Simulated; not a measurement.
System: C$_{7}$H$_{13}$, net charge 0, doublet state. It need not be the lowest isomer of its formula. SMILES: CC(CC=C)(C)[CH2]
Structure (B3LYP-D3(BJ)/def2-TZVP minimum search):
```xyz
20

C     -1.3722    -0.2659     1.2415
C     -0.7632    -0.3160    -0.1209
C     -1.0172     0.9965    -0.8716
C     -1.3687    -1.4893    -0.9115
C      0.7763    -0.5710    -0.0126
C      1.5322     0.4782     0.7371
C      2.5013     1.2280     0.2280
H     -1.6107     0.6736     1.7203
H     -1.4898    -1.1744     1.8187
H     -2.0883     1.1648    -0.9972
H     -0.5968     1.8465    -0.3334
H     -0.5584     0.9701    -1.8625
H     -2.4443    -1.3567    -1.0371
H     -1.2024    -2.4365    -0.3940
H     -0.9151    -1.5609    -1.9028
H      0.9158    -1.5386     0.4814
H      1.1810    -0.6657    -1.0247
H      1.2443     0.6212     1.7752
H      3.0174     1.9719     0.8213
H      2.8158     1.1218    -0.8046
```
Charge 0, spin multiplicity 2.

Wanted: atomisation energy (electronic, to ground-state atoms), in eV. Valence correlation only, unless marked. Open shells are spin-unrestricted. Spin-orbit coupling is left out. Non-relativistic. The coupled-cluster limit lacks core correlation, which all-electron functionals hold. Basis-set limits of correlation are two-point, X^-3; Hartree-Fock from the larger set. [CCSD(T)-MP2]/basis is that difference in the basis named.

```
level                                                     program  atomisation energy (eV)
-------------------------------------------------  --------------  -----------------------
HF/cc-pVTZ                                                unnamed                    63.50
BLYP-D4/def2-TZVPD                                unnamed + dftd4                    83.36
revPBE-D3(BJ)/def2-TZVPD                          unnamed + dftd3                    83.45
revPBE-D4/def2-TZVPD                              unnamed + dftd4                    83.73
r2SCAN/def2-TZVPD                                         unnamed                    83.91
PBE0-D3(BJ)/def2-TZVP                             unnamed + dftd3                    84.50
BHLYP-D3(BJ)/def2-TZVPD                           unnamed + dftd3                    82.07
r2SCANh-D4/def2-TZVPD                             unnamed + dftd4                    83.73
r2SCAN0/def2-TZVPD                                        unnamed                    83.16
LC-wPBE/def2-TZVPD                                        unnamed                    83.67
B2GP-PLYP-D3(BJ)/def2-TZVPD                       unnamed + dftd3                    82.84
B2PLYP-D3(BJ)/def2-TZVPD                          unnamed + dftd3                    83.05
PBE-QIDH/def2-TZVPD                                       unnamed                    83.47
MP2/STO-3G                                                unnamed                    85.80
SCS-MP2/6-31G*                                            unnamed                    77.06
SCS-MP2/cc-pVDZ                                           unnamed                    78.46
CCSD/6-31G*                                               unnamed                    76.38
CCSD/cc-pVTZ                                              unnamed                    80.87
CCSD(T)/STO-3G                                            unnamed                    87.45
CCSD(T)/cc-pVDZ                                           unnamed                    78.19
RI-MP2/CBS(cc-pVTZ,cc-pVQZ)+[CCSD(T)-MP2]/cc-pVTZ         unnamed                    83.71
```
